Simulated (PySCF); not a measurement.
Simulated C 1s region for `C#C[Si@H](N)N=C`, binding energy against the vacuum level.

Every computed line was given a Gaussian of 0.4 eV full width at half maximum and an area set by the number of equivalent atoms; the highest printed point is 100. Method: delta-SCF UKS SCAN, pcX-2 on the ionised atom, pcseg-1 elsewhere, spin-free X2C (PySCF).

(binding energy (eV), intensity): (289.4, 0), (289.5, 1), (289.6, 5), (289.7, 15), (289.8, 37), (289.9, 66), (290.0, 91), (290.1, 100), (290.2, 89), (290.3, 64), (290.4, 35), (290.5, 14), (290.6, 4), (290.7, 1), (290.8, 0), (290.9, 0), (291.0, 0), (291.1, 0), (291.2, 0), (291.3, 0), (291.4, 0), (291.5, 0), (291.6, 1), (291.7, 5), (291.8, 16), (291.9, 35), (292.0, 55), (292.1, 61), (292.2, 48), (292.3, 26), (292.4, 10), (292.5, 3), (292.6, 1)

Question: Count the maxima, the lines and the sites behind this envelope.

Answer: The curve has 2 maxima (at 290.1 and 292.1 eV). Under it lie 3 lines from 3 inequivalent carbon sites. At this width some lines have no maximum of their own.

Question: Decompose the envelope and assign each component. Numbering: `[CH:1]#[C:2][Si@H:3]([NH2:4])[N:5]=[CH2:6]`.

Answer: 
```
position (eV)  relative area  line  atoms             environment
       289.99              1  C 1s     C2           alkyne carbon
       290.20              1  C 1s     C1  terminal alkyne carbon
       292.08              1  C 1s     C6              C=N carbon
```

Question: What are the centre and the root-mean-square width of the whole band?

Answer: The area-weighted mean of the lines is 290.76 eV. Their own spread about it is 0.94 eV (rms) and each Gaussian has σ = 0.4/2.355 = 0.17 eV; the variances add, which gives 0.95 eV.

The listed C 1s values span 2.09 eV, from C2 (bonded to C (triple bond) and Si) to C6 (bonded to N (double bond) and 2 H). Summing the Pauling electronegativity differences to the bonded atoms, each weighted by its formal bond order, gives -0.65 for the lowest site and +0.28 for the highest; no listed site has a larger sum than the highest.

No satellites, vibrations or lifetime broadening are included. The unrestricted hole states depart most from a pure doublet (⟨S²⟩ = 0.75; over 0.85 named) for C 1s of C2 (0.85) and C 1s of C6 (0.85), which makes these values less certain. One conformer (not necessarily the lowest) at the GFN2-xTB geometry, without solvent, vibrations or thermal averaging.

Conformer computed: `[CH:1]#[C:2][Si@H:3]([NH2:4])[N:5]=[CH2:6]`: C2–Si3–N5–C6 -15°, H–N4–Si3–C2 -86°, H–N4–Si3–C2 55°.

The PySCF run behind this (12 atoms in its input) needed 66 s on one thread of Arm Neoverse V1, with a peak memory of 0.6 GiB. The host was shared, so the time is rough.
